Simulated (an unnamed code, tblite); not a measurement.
Forces on Ag(CO)(SeMe) (C2H3AgOSe) at its PBE-D4/def2-SVP geometry. Total charge 0; singlet.

In the def2 sets Ag takes a core potential; there is no spin–orbit coupling. The xTB rows come from tblite.

GFN1-xTB (tblite), largest force 1.22 eV/Å:

```xyz
8
positions Å, forces eV/Å
Ag    0.814    0.587    1.180   -0.058   -0.006   -0.064
C     2.342   -0.023    2.323    0.444   -0.161    0.341
O     3.219   -0.400    2.960   -0.935    0.382   -0.692
Se   -1.028    1.368   -0.173    0.462   -0.665    0.049
C    -1.287   -0.176   -1.394   -0.098    0.024   -0.087
H    -0.378   -0.366   -1.993   -0.543    0.075    0.368
H    -2.116    0.097   -2.073    0.532   -0.172    0.439
H    -1.566   -1.085   -0.830    0.195    0.523   -0.354
```

GFN2-xTB (tblite), largest force 1.30 eV/Å:

```
Ag -0.208 0.156 -0.111
C 0.930 -0.368 0.697
O -0.989 0.404 -0.732
Se 0.364 -0.384 0.126
C -0.256 -0.380 -0.495
H -0.421 0.176 0.356
H 0.430 -0.126 0.364
H 0.149 0.523 -0.204
```

PBE0-D4/def2-TZVP (unnamed code), largest force 2.88 eV/Å:

```
Ag -0.149 0.070 -0.105
C 2.202 -0.956 1.593
O -2.127 0.921 -1.539
Se 0.038 -0.305 -0.152
C -0.075 -0.208 -0.205
H -0.457 0.121 0.323
H 0.420 -0.127 0.351
H 0.147 0.485 -0.266
```

Wall-clock, with 8 atoms in the input: PBE0-D4/def2-TZVP single point in the unnamed code, 4.4 s on 4 threads, on Arm Neoverse V1. Time covers all that its run computed. The hosts were shared, and the unnamed code was a development build.
